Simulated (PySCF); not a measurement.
Species: Cu(AsMe3)F, C₃H₉AsCuF (singlet state).
Bonds: Cu1–As2, Cu1–F15, As2–C3, As2–C4, As2–C5. Hydrogens: H6, H7, H8 on C3; H9, H10, H11 on C4; H12, H13, H14 on C5.

Method: PySCF, PBE0-D3(BJ)/def2-SVP geometry optimisation, gas phase; density fitting, grid level 1; the optimiser is geomeTRIC in internal coordinates, started from a GFN2-xTB structure with every atom displaced at random (about 0.03 Å).

Step 0: E = -111419.0480 eV
```
atom  x, y, z in Å  |  force x, y, z in eV/Å
Cu1     0.0705   -0.0804   -2.6387   -0.204   0.133   0.699
As2    -0.0180   -0.0192   -0.4097    0.504   0.483   0.044
C3      1.2831   -1.1052    0.4752    2.744   1.566   0.727
C4      0.3754    1.7204    0.4731   -7.340  -2.087   2.263
C5     -1.6336   -0.6364    0.4647    0.644   1.442   2.192
H6      1.2266   -0.9986    1.5781   -0.209  -0.148  -0.282
H7      2.3715   -0.7765    0.2117   -1.792  -0.207   0.208
H8      1.2728   -2.1269    0.1951   -0.438  -1.479  -0.375
H9      1.2340    2.1464    0.2449    4.720   2.082  -1.404
H10    -0.5137    2.4067    0.2150    1.347  -0.714   0.011
H11     0.2291    1.5869    1.5956    0.570   0.007  -1.094
H12    -2.4547    0.0029    0.2114   -0.767   0.726  -0.508
H13    -1.9201   -1.6190    0.1884   -0.033  -1.430  -0.432
H14    -1.5606   -0.5465    1.6016    0.178  -0.318  -1.221
F15     0.0048   -0.0307   -4.3624    0.077  -0.054  -0.829
```

**Question.** Estimate the geometry and energy of step 1. (The exact step hangs on the optimiser's Hessian estimate; all steps are aligned on step 0, rigid shifts and turns removed.)

**Answer.** E = -111419.7279 eV, largest force 0.656 eV/Å
```
atom  x, y, z in Å  |  force x, y, z in eV/Å
Cu1     0.0578   -0.0517   -2.6252   -0.138   0.079   0.155
As2    -0.0060   -0.0111   -0.3876    0.320  -0.206  -0.164
C3      1.3227   -1.1070    0.5013    0.402  -0.061   0.134
C4      0.2921    1.6887    0.4828   -0.597   0.002   0.272
C5     -1.6249   -0.5894    0.4899   -0.369   0.147   0.136
H6      1.2474   -1.0266    1.5962   -0.149  -0.067  -0.006
H7      2.3280   -0.7584    0.2224   -0.034   0.095  -0.108
H8      1.2637   -2.1611    0.1917   -0.194   0.058   0.019
H9      1.2503    2.1321    0.1950    0.068   0.029  -0.007
H10    -0.5387    2.3535    0.2059    0.135   0.134  -0.197
H11     0.2107    1.5501    1.5709    0.287   0.003   0.045
H12    -2.4609    0.0699    0.2035    0.090  -0.088  -0.106
H13    -1.8709   -1.6175    0.1900    0.024   0.014   0.003
H14    -1.5209   -0.5300    1.5831    0.092  -0.098   0.014
F15     0.0168   -0.0178   -4.3757    0.062  -0.041  -0.190
```

The energy changes by -0.6799 eV. The first-order estimate −F·Δx gives -1.3332 eV and the mean of the old and new forces, exact on a quadratic surface, -0.7016 eV. The step makes an angle of 53° with the force vector and moves no atom by more than 0.090 Å.

What follows is the cost of the whole optimisation. Hardware: one thread, Arm Neoverse V2 (aarch64), no GPU (shared host). Cost: 94 s wall, 0.67 GiB resident at most.
